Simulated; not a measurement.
Species: neutral copernicium. Configuration: [Rn] 5f14 6d10 7s2 (a chosen configuration; the ground configuration is not known). Method: scalar-relativistic Kohn-Sham, r2SCAN, spin-unpolarised, spherical densities, finite nucleus; meta-GGA in the generalised Kohn-Sham scheme; Fermi nuclear charge, rms radius 6.07 fm (estimated from 0.836 A^(1/3) + 0.57 fm); computed with a radial shooting solver on a logarithmic mesh with Libxc functionals.

Normalised radial functions P(r) = r R(r), r in bohr:

r,6p,7s
0.001131,0.0074,0.0557
0.001814,0.0149,0.0651
0.002885,0.0294,0.0696
0.004588,0.0564,0.0626
0.007298,0.1025,0.0350
0.0117,0.1699,-0.0192
0.01861,0.2300,-0.0807
0.02959,0.1993,-0.0895
0.04707,-0.0252,0.0179
0.07546,-0.3052,0.1354
0.12,-0.0842,-0.0190
0.1909,0.4281,-0.1753
0.3035,-0.1231,0.1730
0.4866,-0.5423,0.0609
0.774,0.6875,-0.3757
1.231,1.0397,0.2038
1.958,0.3638,0.7386
3.139,0.0374,0.5026
4.992,0.0008,0.1357
7.939,0.0000,0.0123

6p: eigenvalue -62.590 eV, 4 radial nodes at r = 0.0453, 0.128, 0.287, 0.615 bohr, <r> = 1.17 bohr, 90 % of the charge inside 1.67 bohr. 7s: eigenvalue -9.613 eV, 6 radial nodes at r = 0.0101, 0.0446, 0.116, 0.251, 0.510, 1.10 bohr, <r> = 2.44 bohr, 90 % of the charge inside 3.58 bohr.

The run behind this took 0.12 s of wall time on one thread (processor not recorded).
